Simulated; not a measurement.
Excited configurations of Md5+: one electron is placed in a higher orbital outside [Rn] 5f9. The ground configuration is [Rn] 5f10. Method: scalar-relativistic Kohn-Sham, PBEsol, spin-polarised, spherical densities, point nucleus; open shells are filled with parallel spins first (spin-orbit coupling, left out, can overturn this in heavy ions); computed with a radial shooting solver on a logarithmic mesh with Libxc functionals. Excitation = E - E(ground); binding = E(ion) - E, where the ion is the core of charge +6; n* = 6/sqrt(2 binding) in atomic units, and the quantum defect is n - n*.

| outer orbital | excitation (eV) | binding (eV) | quantum defect | eigenvalue (eV) |
|---|---|---|---|---|
| 6d | 22.140 | 56.903 | 3.066 | -51.211 |
| 7s | 26.408 | 52.635 | 3.949 | -48.556 |
| 7p | 37.858 | 41.184 | 3.551 | -38.026 |
| 7d | 49.085 | 29.957 | 2.956 | -27.645 |
| 7f | 59.129 | 19.914 | 2.041 | -18.228 |

The Delta-SCF ionisation energy is 79.043 eV (NIST Atomic Spectra Database: 76 eV, theoretical). Self-interaction in the functional shifts the binding energies and quantum defects, so they are the method's values and not measured ones. Open shells are spherical and high-spin; term and fine-structure splittings are not resolved. Spin-orbit splitting is averaged out at the scalar-relativistic level.

Run times: 7 timed runs behind this needed 0.39 to 0.45 s of wall time each (median 0.41 s), on one thread (processor not recorded).
